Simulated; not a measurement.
Reactions of `[OH][Nb]([F])(=[S])[Cl]`.

Gas-phase electronic energies from the program, PBE0-D4/def2-TZVP geometries. CBS: MP2 limit from def2 TZ/QZ plus the TZ coupled-cluster correction, frozen cores. This one scheme is used for every species. Double bonds are as drawn, so ΔE can hold a change between cis and trans. Functionals use def2-TZVPP. Elements past krypton have def2 core potentials. For Ge, Nb, Sc outer-core shells are correlated without core-valence functions, which leaves a few kJ/mol of doubt a bond. Scalar relativity is left out up to krypton. One conformer a species, not always the lowest.

```csv
reaction,ωB97X-V (kJ/mol),PBE-D4 (kJ/mol),ωB97M-V (kJ/mol),PBE0-D4 (kJ/mol),CCSD(T)/CBS(def2) (kJ/mol)
`[OH][Nb]([F])(=[S])[Cl]` + HCl → `[OH][Nb](=[S])([Cl])[Cl]` + H–F,16,8,11,2,-4
`[OH][Nb]([F])(=[S])[Cl]` + `C[SiH2]/C=C/[SiH3]` → `[CH3][Nb]([OH])([F])=[S]` + `[SiH3]/C=C\[SiH2]Cl`,75,79,73,77,73
`[OH][Nb]([F])(=[S])[Cl]` + NH₃ → `[NH2][Nb]([OH])([F])=[S]` + HCl,65,69,66,70,68
`[OH][Nb]([F])(=[S])[Cl]` + `C[CH2][GeH3]` → `[CH3][Nb]([F])(=[S])[Cl]` + `O[CH2][GeH3]`,208,204,206,204,205
`[OH][Nb]([F])(=[S])[Cl]` + H₂O → `[OH][Nb]([OH])([F])=[S]` + HCl,15,23,18,24,27
`[OH][Nb]([F])(=[S])[Cl]` + H–F → `[F][Nb]([F])(=[S])[Cl]` + H₂O,-23,-24,-22,-20,-16
`[OH][Nb]([F])(=[S])[Cl]` + `[NH2][Sc]([OH])[Cl]` → `[OH][Nb](=[S])([Cl])[Cl]` + `[NH2][Sc]([OH])[F]`,7,-1,5,2,-1
`[OH][Nb]([F])(=[S])[Cl]` + CH₄ → `[CH3][Nb]([F])(=[S])[Cl]` + H₂O,159,155,154,151,145
`[OH][Nb]([F])(=[S])[Cl]` + NH₃ → `[NH2][Nb]([F])(=[S])[Cl]` + H₂O,45,42,43,40,35
`[OH][Nb]([F])(=[S])[Cl]` + CH₄ → `[CH3][Nb]([OH])([F])=[S]` + HCl,170,173,169,172,168
```

Largest T1 diagnostic: 0.023, for `[OH][Nb]([OH])([F])=[S]`.

Wall-clock times of runs on species here (2 to 15 atoms): PBE-D4/def2-TZVPP single point (19 runs), 0.2 to 3.4 s each; wB97X-V/def2-TZVPP single point (19 runs), 0.4 to 13 s each; PBE0-D4/def2-TZVP relaxation (19 runs), 0.65 to 64 s each; PBE0-D4/def2-TZVP vibrational analysis (18 runs), 0.8 s to 2.7 min each. They ran on 2 to 4 threads of various AMD EPYC, Arm Neoverse and Intel Xeon processors (where recorded). Some hosts were shared with other jobs. The program was a development build.
